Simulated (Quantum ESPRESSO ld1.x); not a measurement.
Results of a calculation; reference values are marked as such.
Question: Species: Fr52+. Configuration: [Ar] 3d10 4s2 4p5. Code: ld1.x of Quantum ESPRESSO 7.5. Model: non-relativistic Kohn-Sham, LDA (Slater exchange, VWN5 correlation), spin-unpolarised, spherical densities, point nucleus; relativity is left out, which matters for an element this heavy. Some entries of the table are withheld. Estimate them.

orbital,occ.,eigenvalue (eV),<r^2> (bohr^2),<r> (bohr)
1s,2,-92128.194,0.0004043,0.01740
2s,2,-18052.198,(1),0.07286
2p,6,-17534.507,(2),(3)
3s,2,-6382.702,(4),0.1792
3p,6,-6141.510,(5),0.1698
3d,10,-5700.002,0.02510,0.1472
4s,2,-3142.824,0.1352,0.3472
4p,5,-3034.238,(6),0.3420

Answer: 
(1) 2s <r^2> (bohr^2): 0.006217
(2) 2p <r^2> (bohr^2): 0.004570
(3) 2p <r> (bohr): 0.06148
(4) 3s <r^2> (bohr^2): 0.03648
(5) 3p <r^2> (bohr^2): 0.03324
(6) 4p <r^2> (bohr^2): 0.1321

The run behind this needed 1.4 s of wall time on one thread (processor not recorded).
